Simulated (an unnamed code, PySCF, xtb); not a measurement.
Reaction R1 → P1 + P2, each structure at its B3LYP-D3(BJ)/def2-TZVP stationary point, reached from a drawn start (curvature not checked).
P1: CH4 (SMILES C), charge 0, multiplicity 1.
P2, CH2O (SMILES C=O) (charge 0, multiplicity 1, Z-matrix in Å and degrees):
```
C
O 1 1.1989
H 1 1.1075 2 122.05
H 1 1.1075 3 115.91 2 -180.00
```
R1: C2H6O (SMILES COC), charge 0, multiplicity 1.

```json
[
 {"level": "GFN2-xTB", "reaction energy (kJ/mol)": "99.3", "minus CCSD(T)/CBS(cc-pVTZ, cc-pVQZ)": "81.6"},
 {"level": "HF/cc-pVDZ", "reaction energy (kJ/mol)": "1.5", "minus CCSD(T)/CBS(cc-pVTZ, cc-pVQZ)": "-16.2"},
 {"level": "SVWN5/def2-TZVPP", "reaction energy (kJ/mol)": "64.8", "minus CCSD(T)/CBS(cc-pVTZ, cc-pVQZ)": "47.2"},
 {"level": "PBE/def2-TZVPP", "reaction energy (kJ/mol)": "16.2", "minus CCSD(T)/CBS(cc-pVTZ, cc-pVQZ)": "-1.4"},
 {"level": "BLYP-D3(BJ)/def2-TZVPP", "reaction energy (kJ/mol)": "0.4", "minus CCSD(T)/CBS(cc-pVTZ, cc-pVQZ)": "-17.2"},
 {"level": "revPBE/def2-TZVPP", "reaction energy (kJ/mol)": "-3.7", "minus CCSD(T)/CBS(cc-pVTZ, cc-pVQZ)": "-21.4"},
 {"level": "r2SCAN/def2-TZVPP", "reaction energy (kJ/mol)": "22.0", "minus CCSD(T)/CBS(cc-pVTZ, cc-pVQZ)": "4.3"},
 {"level": "B3LYP-D4/def2-TZVPP", "reaction energy (kJ/mol)": "13.3", "minus CCSD(T)/CBS(cc-pVTZ, cc-pVQZ)": "-4.4"},
 {"level": "BHLYP-D3(BJ)/def2-TZVPP", "reaction energy (kJ/mol)": "24.9", "minus CCSD(T)/CBS(cc-pVTZ, cc-pVQZ)": "7.3"},
 {"level": "BHLYP-D4/def2-TZVPP", "reaction energy (kJ/mol)": "24.3", "minus CCSD(T)/CBS(cc-pVTZ, cc-pVQZ)": "6.6"},
 {"level": "M06-2X/def2-TZVPP", "reaction energy (kJ/mol)": "31.0", "minus CCSD(T)/CBS(cc-pVTZ, cc-pVQZ)": "13.4"},
 {"level": "CAM-B3LYP-D4/def2-TZVPP", "reaction energy (kJ/mol)": "23.8", "minus CCSD(T)/CBS(cc-pVTZ, cc-pVQZ)": "6.2"},
 {"level": "wB97M-V/def2-TZVPP", "reaction energy (kJ/mol)": "20.2", "minus CCSD(T)/CBS(cc-pVTZ, cc-pVQZ)": "2.6"},
 {"level": "B2PLYP-D3(BJ)/def2-TZVPP", "reaction energy (kJ/mol)": "12.1", "minus CCSD(T)/CBS(cc-pVTZ, cc-pVQZ)": "-5.6"},
 {"level": "MP2/cc-pVTZ", "reaction energy (kJ/mol)": "15.2", "minus CCSD(T)/CBS(cc-pVTZ, cc-pVQZ)": "-2.5"},
 {"level": "MP2/cc-pVQZ", "reaction energy (kJ/mol)": "17.0", "minus CCSD(T)/CBS(cc-pVTZ, cc-pVQZ)": "-0.7"},
 {"level": "MP2/CBS(cc-pVTZ, cc-pVQZ)", "reaction energy (kJ/mol)": "19.0", "minus CCSD(T)/CBS(cc-pVTZ, cc-pVQZ)": "1.3"},
 {"level": "SCS-MP2/cc-pVTZ", "reaction energy (kJ/mol)": "8.7", "minus CCSD(T)/CBS(cc-pVTZ, cc-pVQZ)": "-8.9"},
 {"level": "CCSD(T)/cc-pVQZ", "reaction energy (kJ/mol)": "15.3", "minus CCSD(T)/CBS(cc-pVTZ, cc-pVQZ)": "-2.4"},
 {"level": "CCSD(T)/CBS(cc-pVTZ, cc-pVQZ)", "reaction energy (kJ/mol)": "17.7", "minus CCSD(T)/CBS(cc-pVTZ, cc-pVQZ)": "0.0"}
]
```

 The comparison column counts from a level with limits of its own.

P less R. No zero-point or thermal terms.

Frozen-core correlation throughout. CBS(a, b) extrapolates the correlation energy as X⁻³ and adds the Hartree–Fock energy of set b.

The values were computed with the unnamed code (Gaussian basis) for Hartree–Fock, density functionals and correlated methods; PySCF for M06-2X and the D3/D4 terms; xtb for the GFN methods. No computed number here is a measurement.

The unnamed code is a quantum-chemistry and plane-wave program.
